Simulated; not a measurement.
The numbers below are computed, except where a source is named.
Species: Mc. Configuration: [Rn] 5f14 6d10 7s2 7p3 (a chosen configuration; the ground configuration is not known). Level of theory: scalar-relativistic Kohn-Sham, PBE, spin-polarised, spherical densities, point nucleus; open shells are filled with parallel spins first (spin-orbit coupling, left out, can overturn this in heavy ions); hard spherical wall at 12 bohr (a radial shooting solver on a logarithmic mesh with Libxc functionals).

Normalised radial functions P(r) = r R(r), r in bohr:

r            6p up    7s up    7p up
0.0006045   0.0034   0.0565   0.0010
0.0007094   0.0044   0.0604   0.0012
0.0008325   0.0056   0.0644   0.0016
0.0009769   0.0071   0.0684   0.0020
0.001156    0.0091   0.0725   0.0026
0.001356    0.0115   0.0761   0.0033
0.001591    0.0146   0.0792   0.0041
0.001883    0.0187   0.0819   0.0053
0.002209    0.0236   0.0835   0.0067
0.002593    0.0297   0.0840   0.0084
0.003042    0.0373   0.0828   0.0106
0.003599    0.0471   0.0796   0.0134
0.004223    0.0587   0.0740   0.0166
0.004956    0.0727   0.0655   0.0206
0.005863    0.0902   0.0532   0.0256
0.00688     0.1099   0.0378   0.0311
0.008074    0.1323   0.0187   0.0375
0.009475    0.1572  -0.0037   0.0446
0.01121     0.1850  -0.0299   0.0524
0.01315     0.2112  -0.0561   0.0598
0.01544     0.2345  -0.0811   0.0665
0.01826     0.2518  -0.1026   0.0713
0.02143     0.2561  -0.1145   0.0725
0.02515     0.2427  -0.1138   0.0687
0.02951     0.2058  -0.0968   0.0582
0.03491     0.1374  -0.0594   0.0388
0.04096     0.0435  -0.0068   0.0122
0.04807    -0.0716   0.0554  -0.0205
0.05686    -0.1981   0.1173  -0.0563
0.06673    -0.2974   0.1552  -0.0843
0.07831    -0.3435   0.1548  -0.0972
0.0919     -0.3071   0.1055  -0.0866
0.1087     -0.1660   0.0062  -0.0463
0.1276      0.0470  -0.1074   0.0143
0.1497      0.2784  -0.1956   0.0797
0.1771      0.4458  -0.2111   0.1263
0.2078      0.4451  -0.1271   0.1246
0.2439      0.2505   0.0335   0.0675
0.2862     -0.0909   0.2039  -0.0306
0.3385     -0.4630   0.2963  -0.1346
0.3973     -0.6569   0.2358  -0.1839
0.4662     -0.5729   0.0363  -0.1500
0.5515     -0.1853  -0.2297  -0.0287
0.6472      0.3382  -0.4080   0.1232
0.7595      0.8241  -0.4149   0.2457
0.8913      1.1195  -0.2298   0.2847
1.054       1.1622   0.1043   0.2120
1.237       0.9932   0.4442   0.0515
1.452       0.7232   0.7027  -0.1544
1.718       0.4409   0.8261  -0.3654
2.016       0.2359   0.8018  -0.5205
2.365       0.1078   0.6774  -0.6092
2.776       0.0415   0.5056  -0.6266
3.283       0.0124   0.3259  -0.5769
3.853       0.0031   0.1875  -0.4828
4.522       0.0006   0.0935  -0.3674
5.349       0.0001   0.0380  -0.2494
6.277       0.0000   0.0135  -0.1564
7.366       0.0000   0.0039  -0.0879
8.644       0.0000   0.0009  -0.0427
10.23       0.0000   0.0001  -0.0153
12          0.0000   0.0000  0.0000

6p up: eigenvalue -85.494 eV, 4 radial nodes at r = 0.0436, 0.124, 0.275, 0.585 bohr, <r> = 1.08 bohr, 90 % of the charge inside 1.53 bohr. 7s up: eigenvalue -19.165 eV, 6 radial nodes at r = 0.00924, 0.0417, 0.110, 0.237, 0.477, 1.00 bohr, <r> = 2.05 bohr, 90 % of the charge inside 2.96 bohr. 7p up: eigenvalue -4.765 eV, 5 radial nodes at r = 0.0436, 0.123, 0.273, 0.569, 1.29 bohr, <r> = 3.24 bohr, 90 % of the charge inside 4.85 bohr.

Cost: the run behind this took 0.47 s of wall time on one thread (processor not recorded).
